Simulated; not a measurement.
Relaxations of different proposals for one formula. Cl2H4Si2, drawn as Cl[SiH2][SiH2]Cl. Multiplicity 1 throughout.

Start A:

```xyz
8

Cl     2.0566     1.2654    -1.0982
Si     1.1014    -0.1000     0.1692
Si    -1.1106     0.1328    -0.0264
Cl    -1.9423    -1.6736    -0.6806
H      1.4983     0.1613     1.5607
H      1.4847    -1.4695    -0.2043
H     -1.6808     0.4908     1.2808
H     -1.4072     1.1928    -1.0012
```
Charge 0, spin multiplicity 1.

Method: PBE0/def2-TZVP, restricted.

```tsv
	start	first stationary point	final structure	point group; torsions Cl1-Si2-Si3-Cl4 (°)	ΔE (kcal/mol)
A	torsions set: Cl1-Si2-Si3-Cl4 = 120 deg	minimum	same bonds	C2h; -180	0.0
B	torsions set: Cl1-Si2-Si3-Cl4 = -120 deg	minimum	same bonds	C2h; -180	0.0
C	torsions set: Cl1-Si2-Si3-Cl4 = 0 deg	first-order saddle (C2v; mode on H; against the end: another conformation, Cl–Si–Si–Cl torsions 0° against 64°)	same bonds	C2; -64	0.5
D	torsions set: Cl1-Si2-Si3-Cl4 = 180 deg	minimum	same bonds	C2h; 180	0.0
E	force-field geometry of the drawing	minimum	same bonds	C2; -64	0.5
F	torsions set: Cl1-Si2-Si3-Cl4 = 60 deg	minimum	same bonds	C2; 64	0.5
```

A symmetric start tends to keep its symmetry and may stop on a saddle point; such points were followed down their imaginary modes. ΔE is the electronic energy of the final structure above the lowest one found. Bonds are judged by distance (1.2 times the sum of covalent radii, 1.32 for bridging hydrogen, 1.5 where pieces are held stiffly; atoms across a flat four-ring of two O, N, S or halogen bridges, and doubly bridged s-block atoms, are not joined). A few starts can't show that the lowest structure is among them.
